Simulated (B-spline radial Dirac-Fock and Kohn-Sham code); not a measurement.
Form factor and incoherent scattering function of Es⁹⁵⁺

System: einsteinium as Es⁹⁵⁺, [He] 2s2.

The run's input, task.json:

```json
{"items": [{
  "Z": 99,
  "q": 95,
  "cfg": [[1, 0, 2], [2, 0, 2]],
  "A": 252,
  "rrms": 5.8505,
  "do": ["scatter"],
  "s": [0.0, 0.05, 0.1, 0.15, 0.2, 0.25, 0.3, 0.35, 0.4, 0.45, 0.5, 0.6, 0.7, 0.8, 0.9, 1.0, 1.1, 1.2, 1.4, 1.6, 1.8, 2.0, 2.5, 3.0, 3.5, 4.0, 5.0, 6.0],
  "pz": [0, 0.1, 0.2, 0.3, 0.4, 0.5, 0.6, 0.8, 1.0, 1.2, 1.4, 1.6, 1.8, 2.0, 2.5, 3.0, 4.0, 5.0, 7.0, 10.0, 15.0, 20.0, 30.0, 40.0, 60.0, 100.0],
  "hv_scatter": [2000, 5000, 8047.8, 10000, 17479.3, 20000, 30000, 1000000]
}]}
```

Command: `python xray_run.py task.json out`

Calculated with a radial atomic solver, using Dirac-Fock orbitals of the configuration average with a finite nucleus. f₀ is the Fourier transform of the spherical electron density, S the Waller-Hartree incoherent function, and s = sin θ/λ.

```
s (Å⁻¹)     f₀      S
      0  4.000  0.000
   0.05  4.000  0.000
    0.1  4.000  0.001
   0.15  3.999  0.002
    0.2  3.998  0.004
   0.25  3.997  0.006
    0.3  3.996  0.008
   0.35  3.994  0.011
    0.4  3.993  0.014
   0.45  3.991  0.018
    0.5  3.989  0.023
    0.6  3.984  0.032
    0.7  3.978  0.044
    0.8  3.971  0.057
    0.9  3.964  0.072
      1  3.955  0.089
    1.1  3.946  0.107
    1.2  3.936  0.127
    1.4  3.913  0.171
    1.6  3.887  0.220
    1.8  3.858  0.275
      2  3.826  0.334
    2.5  3.735  0.500
      3  3.628  0.683
    3.5  3.510  0.874
      4  3.384  1.067
      5  3.115  1.432
      6  2.845  1.742
```

f₀ starts at the number of electrons, 4. The sum of ⟨r²⟩ over the electrons is 0.006149 bohr².
